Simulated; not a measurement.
BeMe(OMe) (C₂H₆BeO). The state is a triplet with charge 0. Geometry r2SCAN-D4/def2-TZVP, that of the neutral singlet; atoms count from 1.

```xyz
10

Be    0.415    0.382   -0.046
C     1.649    1.524   -0.186
H     1.902    1.978    0.777
H     1.377    2.344   -0.859
H     2.572    1.087   -0.581
O    -0.601   -0.558    0.069
C    -1.615   -1.492    0.182
H    -2.090   -1.433    1.168
H    -1.224   -2.508    0.053
H    -2.386   -1.324   -0.578
```

At PBE0-D4/def2-TZVP a singlet of charge 0 lies 6.92 eV below the triplet at the same geometry.

Q: Estimate the Mulliken populations from the PBE0/def2-TZVP orbitals of the program.

A: 
```json
{"atom": "Be1", "charge (e)": "-0.52", "spin (α − β)": "1.04"}
{"atom": "C2", "charge (e)": "-0.35", "spin (α − β)": "0.37"}
{"atom": "H3", "charge (e)": "0.16", "spin (α − β)": "0.01"}
{"atom": "H4", "charge (e)": "0.19", "spin (α − β)": "0.00"}
{"atom": "H5", "charge (e)": "0.16", "spin (α − β)": "0.01"}
{"atom": "O6", "charge (e)": "0.06", "spin (α − β)": "0.45"}
{"atom": "C7", "charge (e)": "-0.18", "spin (α − β)": "-0.02"}
{"atom": "H8", "charge (e)": "0.15", "spin (α − β)": "0.02"}
{"atom": "H9", "charge (e)": "0.15", "spin (α − β)": "0.02"}
{"atom": "H10", "charge (e)": "0.17", "spin (α − β)": "0.10"}
```
Mulliken values depend strongly on the basis.

Q: Where does the spin sit?

A: Summed by element: Be 1.04, C 0.35, H 0.16, O 0.45, of 2 unpaired in all. Largest on single atoms: Be1 1.04, O6 0.45, C2 0.37.

Q: And the Mayer bond orders between heavy atoms (over 0.3)?

A: Be1–C2 0.72 (1.69 Å); Be1–O6 1.39 (1.39 Å); O6–C7 0.95 (1.38 Å).
